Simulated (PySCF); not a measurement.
Job file and geometry (Å, from PBE0-D3(BJ)/def2-SVP) of an NMR shielding run on F$_{3}$GaH$_{3}$P, GIAO PBE0/pcSseg-1 NMR shielding, non-relativistic, gas phase in PySCF 2.14.0, density-fitted response routines; density fitting, a coarse starting grid and PySCF grid level 2 are the driver's defaults:

```
$ OMP_NUM_THREADS=1 python probes_run.py task.json out

{"job": {"kind": "nmr", "xc": "PBE0", "basis": "pcSseg-1"}, "charge": 0, "multiplicity": 1}
F     -1.812206     1.225265    -0.369207
P     -1.488450     0.312984     0.890647
F     -0.567266    -0.779624     0.083947
F     -2.814423    -0.564910     0.861399
Ga     1.637608    -0.089625    -0.382792
H      2.337334    -1.260443     0.392635
H      1.263000     1.226926     0.414959
H      1.499584    -0.089644    -1.944030
```

**Question.** Write the output of this run.

**Answer.** 
```
coarse grid: 37144 points
cycle   1  E = -2566.5255841644  dE = -1.732e-01  |g| = 1.207e+00  |ddm| = 2.635e+00
cycle   2  E = -2566.3669340960  dE =  1.587e-01  |g| = 1.606e+00  |ddm| = 1.395e+00
cycle   3  E = -2566.6796589826  dE = -3.127e-01  |g| = 1.548e-01  |ddm| = 8.333e-01
cycle   4  E = -2566.6826213799  dE = -2.962e-03  |g| = 6.153e-02  |ddm| = 9.509e-02
cycle   5  E = -2566.6829767179  dE = -3.553e-04  |g| = 7.758e-03  |ddm| = 2.889e-02
cycle   6  E = -2566.6829853186  dE = -8.601e-06  |g| = 1.341e-03  |ddm| = 7.181e-03
final grid: 76144 points
cycle   7  E = -2566.6829004313  dE =  2.244e-07  |g| = 2.020e-03  |ddm| = 2.119e-03
cycle   8  E = -2566.6828994778  dE =  9.536e-07  |g| = 3.264e-03  |ddm| = 2.646e-03
cycle   9  E = -2566.6829010245  dE = -1.547e-06  |g| = 1.069e-04  |ddm| = 1.611e-03
cycle  10  E = -2566.6829010259  dE = -1.408e-09  |g| = 3.439e-05  |ddm| = 8.926e-05
cycle  11  E = -2566.6829010260  dE = -1.382e-10  |g| = 4.100e-06  |ddm| = 1.746e-05
converged SCF energy = -2566.6829010260

GIAO shielding tensors (ppm)
atom      isotropic    diamagn.    paramagn.     s11        s22        s33       span
  0 F      204.209     473.180    -268.971     61.162    204.715    346.749    285.587
  1 P      177.600     958.462    -780.863     67.472     98.280    367.047    299.575
  2 F      241.666     477.298    -235.632    115.692    234.474    374.831    259.139
  3 F      196.596     471.207    -274.611     43.179    207.262    339.348    296.169
  4 Ga    1322.915    2638.268   -1315.353   1151.367   1303.067   1514.313    362.946
  5 H       25.810      28.100      -2.290     19.700     22.803     34.928     15.227
  6 H       25.755      28.704      -2.949     19.261     25.174     32.829     13.568
  7 H       25.808      28.425      -2.617     19.776     22.902     34.747     14.972
```

Relativistic effects, spin–orbit coupling among them, are left out; they matter for Ga and for the light atoms bonded to it.

Size and cost of the density-fitted run: 131 basis functions, 15 s wall time on 1 thread of an Arm Neoverse V1, shared host; peak memory 0.75 GiB.
